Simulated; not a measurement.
Values are calculated unless marked as measured or tabulated.
The arsenic ion As14+, configuration [Ar] 3d1.

Code: a radial shooting solver on a logarithmic mesh with Libxc functionals. Model: scalar-relativistic Kohn-Sham, LDA (Slater exchange, Perdew-Wang correlation), spin-polarised, spherical densities, finite nucleus; open shells are filled with parallel spins first; Fermi nuclear charge, rms radius 4.0968 fm.

Energy parts (hartree):
| part | energy |
|---|---|
| total | -2165.28094 |
| kinetic | 2208.78805 |
| electron-nucleus | -4893.42403 |
| Hartree | 584.88328 |
| exchange-correlation | -65.52825 |

Orbitals (lengths in bohr, moments of r in powers of bohr; <r^-3> diverges for s and p1/2; r(max) is where P^2 peaks; r(90%) holds 90 % of the orbital's charge):
orbital  occ.  eigenvalue (hartree)   r(max)  r(90%)  <r^-3>
1s up       1             -446.7972  0.02978  0.0815       -
1s down     1             -446.7961  0.02978  0.0815       -
2s up       1             -71.64280   0.1702   0.312       -
2s down     1             -71.57900   0.1702   0.312       -
2p up       3             -65.00160   0.1363   0.288    1108
2p down     3             -64.95280   0.1363   0.288    1110
3s up       1             -21.48731   0.4934   0.787       -
3s down     1             -21.40158   0.4938   0.789       -
3p up       3             -19.38370   0.4830   0.797   210.7
3p down     3             -19.29700   0.4834   0.798   209.6
3d up       1             -16.15423   0.4065   0.772   28.65
3d down     0             -16.05567   0.4072   0.775   28.55

The highest occupied level is 3d up at -439.58 eV. Spin moment in Bohr magnetons: 1. Summed over all electrons, <r^2> = 3.259 bohr^2, which gives a Langevin (diamagnetic) susceptibility term of -2.58 x 10^-6 cm^3/mol. The density falls to 0.001 e/bohr^3 at r = 1.47 bohr. For comparison, the ionisation energy in NIST's Atomic Spectra Database is 460 eV (theoretical). In exact Kohn-Sham theory the highest level is minus the ionisation energy, but local and semilocal functionals leave it too shallow, through self-interaction and a potential that decays too fast; potentials with the right tail come closer.

The calculation behind this needed 0.11 s (wall time) on one thread (processor not recorded).
